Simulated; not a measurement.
Two isomers of CH7FOSi2: A = `O[SiH](F)C[SiH3]`, B = `OC(F)([SiH3])[SiH3]`.

Computed with an electronic-structure code on PBE0-D4/def2-TZVP structures; ΔE is electronic, products minus reactants. CCSD(T)/CBS adds triple-zeta CCSD(T) − MP2 to the extrapolated MP2 energy (def2 sets, frozen cores). DFT in def2-TZVPP. One conformer a species, not always the lowest.

(1) Which is lower in electronic energy at CCSD(T)/CBS, and by how much? (Estimate.)

(2) Give E(B) − E(A) in kJ/mol with CCSD(T)/def2-TZVPP, PBE0-D4, ωB97M-V, HF/def2-TZVPP, r2SCAN-D4, PBE-D4, MP2/def2-TZVPP. (Best estimate.)

Largest T1 diagnostic: 0.013.

Results:

(1) The program gave: A, by 455.8 kJ/mol.

(2) The program gave: CCSD(T)/def2-TZVPP 450.0, PBE0-D4 432.5, ωB97M-V 442.7, HF/def2-TZVPP 466.0, r2SCAN-D4 442.0, PBE-D4 411.2, MP2/def2-TZVPP 471.4. None reverses the order clearly.

From PBE to PBE0 (25 % exact exchange), in def2-TZVPP and without D4, E(B) − E(A) moves by +21.1 kJ/mol.

Wall times of runs on species here (12 atoms): PBE-D4/def2-TZVPP single point (2 runs), 3.1 to 4.1 s each; CCSD(T)/def2-TZVPP single point (2 runs), 3.8 to 4.8 min each. They ran on 4 threads of Arm Neoverse V1. The hosts were shared with other jobs. The program was a development build.
